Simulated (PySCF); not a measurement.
A PySCF script (with the pyscf-properties extension) for the NMR shieldings of `[C](=C)(C)[GeH2][SiH3]`, C$_{3}$H$_{10}$GeSi, on a GFN2-xTB geometry:

```python
import basis_set_exchange as bse
import numpy as np
from pyscf import gto, dft
from pyscf.prop import nmr

atoms = """
C    -1.846339   -0.921176    0.647427
C    -1.061585   -0.248128   -0.179385
C    -1.452658    1.080887   -0.744366
Ge    0.715094   -0.908943   -0.705324
Si    2.502261    0.415204    0.030332
H    -2.815790   -0.555398    0.955983
H    -1.549070   -1.876991    1.049939
H    -0.709420    1.834609   -0.479447
H    -2.426420    1.403554   -0.380194
H    -1.485431    1.023235   -1.832844
H     0.678561   -1.032396   -2.215523
H     0.772788   -2.353068   -0.263131
H     3.426808   -0.357841    0.858163
H     3.245028    0.970011   -1.101492
H     2.001759    1.534431    0.832296
"""
names = dict.fromkeys(["C", "Ge", "Si", "H"], "pcSseg-1")
basis = {el: gto.basis.parse(bse.get_basis(n, elements=[el], fmt="nwchem")) for el, n in names.items()}
mol = gto.M(atom=atoms, basis=basis, charge=0, verbose=0)
mf = dft.RKS(mol, xc="PBE0")
mf.grids.level = 2
mf.grids.alignment = dft.numint.BLKSIZE   # the property module wants whole blocks of grid points
mf.conv_tol = 1e-9
mf.kernel()

calc = nmr.RKS(mf)   # GIAO
C = mf.mo_coeff
Co = C[:, mf.mo_occ > 0]
resp = mf.gen_response(singlet=True, hermi=2)
def vind(x):   # induced exchange potential for any number of trial vectors
    d = np.einsum("pi,xij,qj->xpq", C, 2 * x.reshape(-1, C.shape[1], Co.shape[1]), Co, optimize=True)
    return np.einsum("xpq,pi,qj->xij", resp(d - d.transpose(0, 2, 1)), C, Co, optimize=True).ravel()
mo1, _ = nmr.rhf.solve_mo1(calc, with_cphf=vind)
sigma = calc.kernel(mo1)
for i, s in enumerate(sigma):   # ppm
    print("%2d %-2s %9.2f" % (i, mol.atom_pure_symbol(i), np.trace(s) / 3))
```

Q: What does it print?

A: 
```
 0 C      54.16
 1 C      34.12
 2 C     158.09
 3 Ge   1577.92
 4 Si    463.28
 5 H      25.69
 6 H      26.12
 7 H      29.62
 8 H      29.67
 9 H      29.60
10 H      27.65
11 H      27.77
12 H      28.15
13 H      28.11
14 H      28.19
```

These numbers come from an equivalent density-fitted implementation of the same equations, which agrees with the script to about 0.01 ppm for H and up to a few tenths of a ppm for heavy atoms, so last digits may differ.

Relativistic effects, spin–orbit coupling among them, are left out; they matter for Ge and for the light atoms bonded to it.

Size and cost of the density-fitted run: 166 basis functions, 30 s wall time on 1 thread of an Arm Neoverse V1, shared host; peak memory 0.84 GiB.
